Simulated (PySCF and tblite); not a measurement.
The numbers below are computed, except where a source is named.
System: (Me)3Ti-NH-SiH3, with the starting minimum (Å):

```
 1 Ti    0.090    0.185    0.363
 2 C     2.138   -0.075    0.132
 3 C    -0.664   -1.491    1.329
 4 C    -0.164    1.780    1.663
 5 N    -0.812    0.603   -1.245
 6 Si   -0.931   -0.468   -2.569
 7 H     2.355   -1.078   -0.271
 8 H     2.684    0.030    1.083
 9 H     2.551    0.663   -0.575
10 H    -0.525   -2.389    0.707
11 H    -1.744   -1.387    1.525
12 H    -0.165   -1.672    2.296
13 H     0.327    1.582    2.626
14 H     0.270    2.704    1.250
15 H    -1.231    1.968    1.864
16 H    -1.351    1.469   -1.318
17 H    -0.575    0.177   -3.851
18 H     0.028   -1.564   -2.258
19 H    -2.290   -1.028   -2.758
```

Motion: rotation about the Ti1–N5 bond (torsion C2–Ti1–N5–Si6 from 65° to 186°, rising). GFN2-xTB gives an electronic barrier of 0.4 kcal/mol and a reaction energy of 0.0 kcal/mol.

The barrier is low, and the GFN2-xTB saddle may lie off the DFT one, so take it as rough.

Question: What does B3LYP/pcSseg-1 (pcSseg-2 on Ti) + D3(BJ) give on GFN2-xTB geometries?

Answer: A barrier of 1.9 kcal/mol, 1.5 above the tight-binding barrier (from unrounded values), a reaction energy of -0.1 kcal/mol and, with GFN2-xTB thermal terms, ΔG‡(298 K) = 2.0 kcal/mol and k = 2.1×10¹¹ s⁻¹ (1 equivalent path).

Programs: tblite and PySCF.

Timing: the run behind this (19 atoms in its input) took 2.8 min (wall time) on one thread of Arm Neoverse V1, with a peak memory of 1.1 GiB. The host was shared with other jobs.
